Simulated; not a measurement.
The astatine ion At5+, configuration [Hg]. All-electron calculation, non-relativistic Kohn-Sham, LDA (Slater exchange, Perdew-Wang correlation), spin-unpolarised, spherical densities, point nucleus; relativity is left out, which matters for an element this heavy. Program: a radial shooting solver on a logarithmic mesh with Libxc functionals.

Normalised radial functions P(r) = r R(r), r in bohr:

r	4f
0.001099	0.0000
0.001762	0.0000
0.002803	0.0000
0.004494	0.0000
0.007205	0.0001
0.01146	0.0003
0.01837	0.0018
0.02922	0.0094
0.04684	0.0443
0.07509	0.1757
0.1194	0.5328
0.1915	1.1684
0.307	1.6215
0.4882	1.2900
0.7827	0.5175
1.245	0.0872
1.996	0.0040
3.199	0.0000
5.088	0.0000
8.158	0.0000

4f: eigenvalue -273.51 eV, 0 radial nodes, <r> = 0.409 bohr, 90 % of the charge inside 0.641 bohr.

Timing: the run behind this took 0.14 s (wall time) on one thread (processor not recorded).
